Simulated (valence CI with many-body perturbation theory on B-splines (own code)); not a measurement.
# Which ion has this spectrum?

A relativistic CI+MBPT calculation for an atom or ion with 23 electrons gives these levels (eV):

```tsv
J	Parity	E	g
5/2	even	0.00	1.20
5/2	even	333.79	1.29
11/2	even	347.99	1.07
7/2	even	348.95	1.15
3/2	even	354.12	1.08
9/2	even	359.37	1.11
5/2	even	367.24	1.10
7/2	even	373.13	1.04
1/2	even	377.83	1.66
3/2	even	406.28	0.80
5/2	even	681.67	1.33
11/2	even	692.25	1.08
7/2	even	694.70	1.19
9/2	even	696.45	1.13
```

The energies are calculated, and their last digits are not significant.

(1) Which is it?
A. No79+
B. Rf81+
C. Db82+
D. Lr80+

Results:

(1) B. Rf81+, ground level (3d3/2^4 3d5/2) J=5/2.

Timing: the calculation behind this took 38 s of wall time on one thread of Intel Xeon at 2.3 GHz. The host was shared with other jobs, which can slow a run.
